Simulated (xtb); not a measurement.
Someone meant to run GFN2-xTB (xtb 6.7.1) on hexafluorodisiloxane (F$_{6}$OSi$_{2}$), singlet, geometry from GFN2-xTB.

The xtb input:
```
$ xtb mol.xyz --gfn 2 --chrg 0 --uhf 0 --json

# file mol.xyz
9

F     2.21885290    0.19334445   -1.14768293
Si    1.49242503    0.32186169    0.23964350
F     2.33834457   -0.41456129    1.33748724
F     1.39842636    1.84874384    0.60070824
O     0.05739792   -0.36176336    0.18858272
Si   -1.48267425   -0.38331814   -0.20760702
F    -1.51825252   -0.29924317   -0.42498565
F    -2.32640504    0.48452724    0.79431689
F    -1.97554429   -1.87206957   -0.14549515
```

It wrote (shortened):

```
   ID    Z sym.   atoms
    1    9 F      1, 3, 4, 7-9
    2   14 Si     2, 6
    3    8 O      5

           -------------------------------------------------
          |                Calculation Setup                |
           -------------------------------------------------

           -------------------------------------------------
          |                 G F N 2 - x T B                 |
           -------------------------------------------------

          ...................................................
          :                      SETUP                      :
          :.................................................:
          :  # basis functions                  48          :
          :  # atomic orbitals                  46          :
          :  # shells                           20          :
          :  # electrons                        56          :
          :  max. iterations                   250          :
          :  Hamiltonian                  GFN2-xTB          :
          :  restarted?                      false          :
          :  GBSA solvation                  false          :
          :  PC potential                    false          :
          :  electronic temp.          300.0000000     K    :
          :  accuracy                    1.0000000          :
          :  -> integral cutoff          0.2500000E+02      :
          :  -> integral neglect         0.1000000E-07      :
          :  -> SCF convergence          0.1000000E-05 Eh   :
          :  -> wf. convergence          0.1000000E-03 e    :
          :  Broyden damping             0.4000000          :
          :  net charge                          0          :
          :  unpaired electrons                  0          :
          ...................................................

 iter      E             dE          RMSdq      gap      omega  full diag
   1    -36.0311206 -0.360311E+02  0.102E+01   11.16       0.0  T
   2    -36.3288534 -0.297733E+00  0.863E+00    8.67       1.0  T
   3    -36.3357217 -0.686836E-02  0.575E+00    8.73       1.0  T
   4    -36.3429748 -0.725310E-02  0.212E+00    8.05       1.0  T
   5    -36.3472574 -0.428254E-02  0.937E-01    8.35       1.0  T
   6    -36.3467121  0.545279E-03  0.802E-01    8.11       1.0  T
   7    -36.3479133 -0.120119E-02  0.384E-01    8.18       1.0  T
   8    -36.3481292 -0.215948E-03  0.106E-01    8.20       1.0  T
[...]
     2  14 Si       2.997     0.758   157.688    27.391
     3   9 F        0.705    -0.205    11.294     3.968
     4   9 F        0.705    -0.203    11.276     3.965
     5   8 O        1.995    -0.376    20.335     6.090
     6  14 Si       2.998    -0.107   196.610    30.584
     7   9 F        2.362     0.810     4.604     2.536
     8   9 F        1.309    -0.237    11.616     4.027
     9   9 F        1.304    -0.232    11.557     4.017

 Mol. C6AA /au·bohr⁶  :       2343.097899
 Mol. C8AA /au·bohr⁸  :      98859.796473
 Mol. α(0) /au        :         86.553925

Wiberg/Mayer (AO) data.
largest (>0.10) Wiberg bond orders for each atom

 ---------------------------------------------------------------------------
     #   Z sym  total        # sym  WBO       # sym  WBO       # sym  WBO
 ---------------------------------------------------------------------------
     1   9 F    1.262 --     2 Si   1.125
     2  14 Si   4.530 --     4 F    1.133     3 F    1.127     1 F    1.125
                             5 O    1.111
     3   9 F    1.265 --     2 Si   1.127
     4   9 F    1.270 --     2 Si   1.133
     5   8 O    2.483 --     6 Si   1.160     2 Si   1.111
     6  14 Si   6.127 --     7 F    2.579     9 F    1.191     8 F    1.179
                             5 O    1.160
     7   9 F    2.764 --     6 Si   2.579
     8   9 F    1.297 --     6 Si   1.179
     9   9 F    1.306 --     6 Si   1.191
 ---------------------------------------------------------------------------

Topologies differ in total number of bonds
Writing topology from bond orders to xtbtopo.mol

molecular dipole:
                 x           y           z       tot (Debye)
 q only:       -0.330       0.316      -0.987
   full:       -0.540       0.620      -1.815       5.064
molecular quadrupole (traceless):
                xx          xy          yy          xz          yz          zz
 q only:       -1.085      -1.747      -1.658       4.543      -0.222       2.743
  q+dip:       -3.534      -3.682      -1.735       7.364      -0.182       5.269
   full:       -2.247      -3.093      -3.314       8.203      -0.773       5.561

           -------------------------------------------------
          | TOTAL ENERGY              344.499086483954 Eh   |
          | GRADIENT NORM            2122.504496910824 Eh/α |
          | HOMO-LUMO GAP               8.202098694573 eV   |
           -------------------------------------------------

normal termination of xtb
```

What went wrong, and how is it mended?

Atom 7 was placed far too close to atom 6. The run ends without an error, but with the wrong result: 344.49909 Eh against -36.39805 Eh for the correct input (380.90 Eh). Signs: gap 8.20 eV in place of 9.96 eV; gradient norm 2122.504 Eh/bohr in place of 0.000 Eh/bohr. Mend: move it back to a bonding distance.
```diff
-F    -1.51825252   -0.29924317   -0.42498565
+F     -1.71986274     0.17718168    -1.65679789
```
